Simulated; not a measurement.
Results of a calculation; reference values are marked as such.
Initial-state core-level shifts of the dubnium ion Db3+ when its valence configuration changes from [Rn] 5f14 6d2. Code: a radial shooting solver on a logarithmic mesh with Libxc functionals. Model: scalar-relativistic Kohn-Sham, PBE, spin-polarised, spherical densities, finite nucleus; open shells are filled with parallel spins first (spin-orbit coupling, left out, can overturn this in heavy ions); Fermi nuclear charge, rms radius 5.96 fm (estimated from 0.836 A^(1/3) + 0.57 fm). Shifts are changes of the shell-averaged eigenvalues in eV (positive: less bound); the change of the density at the nucleus, which sets a Mossbauer isomer shift, is in e/bohr^3, on a base of 2.137e+07.

5f13 6d2 7s1: 2s -9.619; 4s -9.956; 5d -9.051; 6p -5.136; density at nucleus +1396
5f13.5 6d2 7p0.5: 2s -5.670; 4s -5.840; 5d -5.406; 6p -3.442; density at nucleus +174
5f13.5 7p2.5: 2s -13.849; 4s -13.882; 5d -13.433; 6p -10.669; density at nucleus +263
5f12.5 6d3 7p0.5: 2s -13.136; 4s -13.712; 5d -12.283; 6p -6.552; density at nucleus +515
5f13 6d2 7p1: 2s -11.451; 4s -11.791; 5d -10.874; 6p -6.870; density at nucleus +361
5f14 6d1 7p1: 2s -4.015; 4s -3.961; 5d -3.968; 6p -3.657; density at nucleus +28
5f14 6d1 7s1: 2s -2.163; 4s -2.110; 5d -2.125; 6p -1.908; density at nucleus +996
5f13.5 6d1.5 7s0.5 7p0.5: 2s -6.796; 4s -6.936; 5d -6.505; 6p -4.418; density at nucleus +696
5f12.5 6d2 7s1.5: 2s -14.657; 4s -15.163; 5d -13.732; 6p -7.780; density at nucleus +2144

Time and hardware: 10 timed runs behind this took 0.45 to 0.48 s of wall time each (median 0.47 s), on one thread (processor not recorded).
